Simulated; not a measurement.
Results of a calculation; reference values are marked as such.
Rb VI, 32 electrons, occupied as [Ar] 3d10 4s1 4p2 5s1 (not the ground configuration).

Code: a radial shooting solver on a logarithmic mesh with Libxc functionals. Model: Dirac Kohn-Sham, PW91, spin-unpolarised, spherical densities, point nucleus; open shells are shared between the two j in proportion to 2j + 1.

Energy parts (Ry):
| part | energy |
|---|---|
| total | -5945.76883 |
| kinetic | 6115.65669 |
| electron-nucleus | -14172.82711 |
| Hartree | 2309.17003 |
| exchange-correlation | -197.76843 |

Orbitals (lengths in bohr, moments of r in powers of bohr; <r^-3> diverges for s and p1/2):
orbital      occ.  eigenvalue (Ry)  <r^-3>
1s1/2           2        -1110.804       -
2s1/2           2        -153.5023       -
2p1/2           2        -139.8143       -
2p3/2           4        -135.3412    1567
3s1/2           2        -27.72421       -
3p1/2           2        -22.81188       -
3p3/2           4        -22.13596   239.3
3d3/2           4        -13.52800   32.19
3d5/2           6        -13.41223   31.02
4s1/2           1         -7.32481       -
4p1/2    0.666667         -5.98583       -
4p3/2     1.33333         -5.88453   36.17
4d3/2           0         -3.86081   3.735
4d5/2           0         -3.84748   3.620
5s1/2           1         -3.13620       -
5p1/2           0         -2.68717       -
5p3/2           0         -2.65729   10.71
4f5/2           0         -2.21451  0.1828
4f7/2           0         -2.21416  0.1825
6s1/2           0         -1.70948       -

The highest occupied level is 5s1/2 at -42.670 eV. The configuration is held as typed, so some empty levels lie below it. The density falls to 0.001 e/bohr^3 at r = 3.81 bohr.

Timing: the calculation behind this needed 0.18 s on one thread (processor not recorded).
